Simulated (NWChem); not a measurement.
System: BH2OF3; SMILES of its parts FB(F)F.O

The following NWChem deck was run.

```
start job
memory heap 200 mb stack 900 mb global 1100 mb
geometry units angstroms noautoz
  B     -0.001054     0.261151     0.028487
  F      1.095023     0.301950     0.821903
  F     -1.193948     0.315686     0.665376
  F      0.084524     0.898181    -1.144309
  O      0.017155    -1.431283    -0.422418
  H     -0.769117    -1.823765    -0.015853
  H      0.784606    -1.820930     0.021098
end
basis spherical
  * library def2-svp
end
dft
  xc pbe0
  iterations 150
  mulliken
end
task dft energy
```

Output (shortened):

```
             Northwest Computational Chemistry Package (NWChem) 7.3.0
             --------------------------------------------------------

 C1  symmetry detected

                             Geometry "geometry" -> ""
                             -------------------------

 Output coordinates in angstroms (scale by  1.889725989 to convert to a.u.)

  No.       Tag          Charge          X              Y              Z
 ---- ---------------- ---------- -------------- -------------- --------------
    1 B                    5.0000    -0.00342468     0.25961350     0.06041180
    2 F                    9.0000     1.12458149     0.23339187     0.80839096
    3 F                    9.0000    -1.16895063     0.22511511     0.74740297
    4 F                    9.0000     0.02461963     1.02045421    -1.03909545
    5 O                    8.0000     0.01680399    -1.37394840    -0.57128911
    6 H                    1.0000    -0.74665230    -1.82114476    -0.17795619
    7 H                    1.0000     0.80708943    -1.79598627    -0.20407633

 Effective nuclear repulsion energy (a.u.)     190.6593048665

                                 NWChem DFT Module
                                 -----------------

 Summary of "ao basis" -> "ao basis" (spherical)
 ------------------------------------------------------------------------------
       Tag                 Description            Shells   Functions and Types
 ---------------- ------------------------------  ------  ---------------------
 B                          def2-svp                 6       14   3s2p1d
 F                          def2-svp                 6       14   3s2p1d
 O                          def2-svp                 6       14   3s2p1d
 H                          def2-svp                 3        5   2s1p

            General Information
            -------------------
          SCF calculation type: DFT
          Wavefunction type:  closed shell.
          No. of atoms     :     7
          No. of electrons :    42
           Alpha electrons :    21
            Beta electrons :    21
          Charge           :     0
          Spin multiplicity:     1
          Use of symmetry is: off; symmetry adaption is: off
          Maximum number of iterations: 150
          AO basis - number of functions:    80
                     number of shells:    36
          Convergence on energy requested:  1.00D-06
          Convergence on density requested:  1.00D-05
          Convergence on gradient requested:  5.00D-04

              XC Information
              --------------
                         PBE0 Method XC Functional
                     Hartree-Fock (Exact) Exchange  0.250
          PerdewBurkeErnzerhof Exchange Functional  0.750
            Perdew 1991 LDA Correlation Functional  1.000 local
           PerdewBurkeErnz. Correlation Functional  1.000 non-local

             Grid Information
             ----------------
          Grid used for XC integration:  medium
          Radial quadrature: Mura-Knowles
          Angular quadrature: Lebedev.
          Tag              B.-S. Rad. Rad. Pts. Rad. Cut. Ang. Pts.
          ---              ---------- --------- --------- ---------
          B                   0.85       49           8.0       434
          F                   0.50       49           8.0       434
          O                   0.60       49           7.0       434
          H                   0.35       45           8.0       434
          Grid pruning is: on
          Number of quadrature shells:   335
          Spatial weights used:  Erf1

      Superposition of Atomic Density Guess
      -------------------------------------

 Sum of atomic energies:        -398.07124065

      Non-variational initial energy
      ------------------------------

 Total energy =    -399.320291
 1-e energy   =    -932.478687
 2-e energy   =     342.499090
 HOMO         =      -0.507599
 LUMO         =       0.077109

     ---------------------------------------------
      Total Density - Mulliken Population Analysis
     ---------------------------------------------

    Atom       Charge   Shell Charges
 -----------   ------   -------------------------------------------------------
    1 B    5     4.01   1.99  0.60  0.04  0.95  0.18  0.25
    2 F    9     9.43   1.99  1.15  0.74  3.52  2.03  0.00
    3 F    9     9.43   1.99  1.15  0.74  3.52  2.03  0.00
    4 F    9     9.41   1.99  1.15  0.73  3.52  2.02  0.00
    5 O    8     8.41   1.99  1.08  0.57  2.97  1.80  0.00
    6 H    1     0.65   0.52  0.08  0.06
    7 H    1     0.65   0.52  0.08  0.06

   convergence    iter        energy       DeltaE   RMS-Dens  Diis-err
 ---------------- ----- ----------------- --------- --------- ---------
 d= 0,ls=0.0,diis     1   -400.1834170376 -5.91D+02  1.51D-02  1.06D+00
 d= 0,ls=0.0,diis     2   -400.1925239123 -9.11D-03  6.89D-03  1.32D+00
 d= 0,ls=0.0,diis     3   -400.2961771027 -1.04D-01  7.83D-04  1.42D-02
 d= 0,ls=0.0,diis     4   -400.2971032519 -9.26D-04  3.12D-04  1.94D-03
 d= 0,ls=0.0,diis     5   -400.2972404597 -1.37D-04  9.85D-05  3.49D-04
  Resetting Diis
 d= 0,ls=0.0,diis     6   -400.2972710746 -3.06D-05  1.24D-05  1.61D-06
 d= 0,ls=0.0,diis     7   -400.2972712282 -1.54D-07  3.58D-06  9.94D-08

         Total DFT energy =     -400.297271228210
      One electron energy =     -935.840033895331
           Coulomb energy =      389.407032202603
    Exchange-Corr. energy =      -44.523574401979
 Nuclear repulsion energy =      190.659304866498

 Numeric. integr. density =       42.000003316868

                       DFT Final Molecular Orbital Analysis
                       ------------------------------------

 Vector   19  Occ=2.000000D+00  E=-4.140526D-01
              MO Center=  3.3D-02,  2.8D-01, -6.3D-01, r^2= 2.1D+00
   Bfn.  Coefficient  Atom+Function         Bfn.  Coefficient  Atom+Function
  ----- ------------  ---------------      ----- ------------  ---------------
    47      0.420067  4 F  py                48      0.299911  4 F  pz
    61     -0.293114  5 O  py                50     -0.285352  4 F  py
    64     -0.201694  5 O  py                51     -0.197552  4 F  pz
    62     -0.176199  5 O  pz                20      0.167526  2 F  pz
    34      0.143453  3 F  pz                65     -0.141334  5 O  pz

 Vector   20  Occ=2.000000D+00  E=-4.013047D-01
              MO Center=  3.1D-02, -1.2D-01, -2.4D-02, r^2= 2.6D+00
   Bfn.  Coefficient  Atom+Function         Bfn.  Coefficient  Atom+Function
  ----- ------------  ---------------      ----- ------------  ---------------
    19      0.346899  2 F  py                62     -0.342859  5 O  pz
    33      0.327171  3 F  py                48     -0.253313  4 F  pz
    22     -0.238754  2 F  py                65     -0.237595  5 O  pz
    36     -0.225028  3 F  py                47     -0.175462  4 F  py
    51      0.164350  4 F  pz                61     -0.155784  5 O  py

 Vector   21  Occ=2.000000D+00  E=-3.874400D-01
              MO Center= -9.0D-04,  5.4D-01,  4.9D-02, r^2= 2.2D+00
   Bfn.  Coefficient  Atom+Function         Bfn.  Coefficient  Atom+Function
  ----- ------------  ---------------      ----- ------------  ---------------
    46      0.439631  4 F  px                34     -0.313011  3 F  pz
    20      0.304247  2 F  pz                49     -0.302113  4 F  px
    37      0.217115  3 F  pz                23     -0.210944  2 F  pz
    18     -0.184523  2 F  px                32     -0.169170  3 F  px
    19     -0.139552  2 F  py                33      0.135632  3 F  py

 Vector   22  Occ=0.000000D+00  E= 1.070169D-02
              MO Center=  3.7D-02, -1.9D+00, -9.8D-02, r^2= 2.9D+00
   Bfn.  Coefficient  Atom+Function         Bfn.  Coefficient  Atom+Function
  ----- ------------  ---------------      ----- ------------  ---------------
    59      0.908930  5 O  s                 72     -0.819237  6 H  s
    77     -0.821858  7 H  s                 64     -0.252334  5 O  py
    58      0.211275  5 O  s                 65      0.195537  5 O  pz
    61     -0.182030  5 O  py                71     -0.157643  6 H  s
    76     -0.157038  7 H  s                 62      0.145124  5 O  pz

 Vector   23  Occ=0.000000D+00  E= 8.485503D-02
              MO Center=  3.1D-02, -1.9D+00, -1.5D-01, r^2= 3.0D+00
   Bfn.  Coefficient  Atom+Function         Bfn.  Coefficient  Atom+Function
  ----- ------------  ---------------      ----- ------------  ---------------
    72      1.247927  6 H  s                 77     -1.245904  7 H  s
    63      0.604366  5 O  px                60      0.372202  5 O  px
    71      0.186671  6 H  s                 76     -0.187390  7 H  s
     7      0.068155  1 B  px                36      0.054716  3 F  py
    22     -0.052479  2 F  py                33     -0.043458  3 F  py

 Vector   24  Occ=0.000000D+00  E= 1.612212D-01
              MO Center= -1.5D-02,  9.9D-01,  4.3D-01, r^2= 3.0D+00
   Bfn.  Coefficient  Atom+Function         Bfn.  Coefficient  Atom+Function
  ----- ------------  ---------------      ----- ------------  ---------------
     3      1.561298  1 B  s                  8      0.438580  1 B  py
    17     -0.424132  2 F  s                 31     -0.422346  3 F  s
    45     -0.397117  4 F  s                  2     -0.351709  1 B  s
     5     -0.350590  1 B  py                 9      0.252985  1 B  pz
    72     -0.195180  6 H  s                 77     -0.190213  7 H  s

     ---------------------------------------------
      Total Density - Mulliken Population Analysis
     ---------------------------------------------

[...]
```

Level: PBE0/def2-SVP. Structure relaxed at the PBE0/def2-SVP level.
